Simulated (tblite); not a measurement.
Parent: `[CH3:1][N:2]([CH3:3])[SiH2:4][SH:5]` with C1–N2–Si4–S5 -172°, N2–Si4–S5–H 166°, C2H9NSSi.

Structures optimised with GFN2-xTB, isolated species. One conformer each, not checked by frequencies here.

```
coordinate of the parent    value
                   C1–N2  1.440 Å
                   N2–C3  1.443 Å
                  N2–Si4  1.706 Å
                  Si4–S5  2.149 Å
                C1–N2–C3   112.6°
               C1–N2–Si4   119.6°
               C3–N2–Si4   124.8°
               N2–Si4–S5   105.8°
```

Task: How does the shared frame change in `[CH3:1][CH2:2][CH2:3][N:4]([CH3:5])[SiH2:6][SH:7]` with C1–C2–C3–N4 174°, C2–C3–N4–C5 75°, C3–N4–Si6–S7 -29°, N4–Si6–S7–H -172°, C4H13NSSi? Atoms pair as C1 = C5, N2 = N4, C3 = C3, Si4 = Si6, S5 = S7 (parent first).

Result: 
```json
{"parent": "C1–N2", "relative": "C5–N4", "value in the relative": "1.442 Å", "change": "+0.002"}
{"parent": "N2–C3", "relative": "N4–C3", "value in the relative": "1.447 Å", "change": "+0.004"}
{"parent": "N2–Si4", "relative": "N4–Si6", "value in the relative": "1.707 Å", "change": "+0.001"}
{"parent": "Si4–S5", "relative": "Si6–S7", "value in the relative": "2.149 Å", "change": "0.000"}
{"parent": "C1–N2–C3", "relative": "C5–N4–C3", "value in the relative": "114.6°", "change": "+2.0"}
{"parent": "C1–N2–Si4", "relative": "C5–N4–Si6", "value in the relative": "118.6°", "change": "-1.0"}
{"parent": "C3–N2–Si4", "relative": "C3–N4–Si6", "value in the relative": "122.9°", "change": "-1.9"}
{"parent": "N2–Si4–S5", "relative": "N4–Si6–S7", "value in the relative": "105.7°", "change": "-0.1"}
```

Of the parent's bonds, N2–C3 changes most (+0.004 Å). Bonds of the relative outside the shared frame: C1–C2 1.523, C2–C3 1.531 Å. Point group C1 → C1.

Task: How does the shared frame change in `[CH3:1][N:2]([CH2:3][c:4]1[cH:5][cH:6][cH:7][s:8]1)[SiH2:9][SH:10]` with C1–N2–C3–C4 -70°, N2–C3–C4–C5 99°, C1–N2–Si9–S10 -174°, N2–Si9–S10–H -81°, C6H11NS2Si? Atoms pair as C1 = C1, N2 = N2, C3 = C3, Si4 = Si9, S5 = S10 (parent first).

Result: 
```tsv
parent	relative	value in the relative	change
C1–N2	C1–N2	1.442 Å	+0.002
N2–C3	N2–C3	1.451 Å	+0.008
N2–Si4	N2–Si9	1.715 Å	+0.009
Si4–S5	Si9–S10	2.147 Å	-0.002
C1–N2–C3	C1–N2–C3	113.5°	+0.9
C1–N2–Si4	C1–N2–Si9	119.0°	-0.6
C3–N2–Si4	C3–N2–Si9	123.7°	-1.1
N2–Si4–S5	N2–Si9–S10	108.8°	+3.0
```

Of the parent's bonds, N2–C3 and N2–Si4 change most and about equally (+0.008 to +0.009 Å). Bonds of the relative outside the shared frame: C3–C4 1.494, C4–C5 1.360, C5–C6 1.414, C6–C7 1.355, C7–S8 1.720, C4–S8 1.735 Å. Point group C1 → C1.

The numbers are calculated, not measured.

Cost: 3 timed runs behind this (GFN2-xTB geometry optimisation; inputs of 14 to 21 atoms) took 1.3 to 11 s of wall time each, on one thread of Intel Xeon at 2.5 GHz. The hosts were shared, so the times are rough.
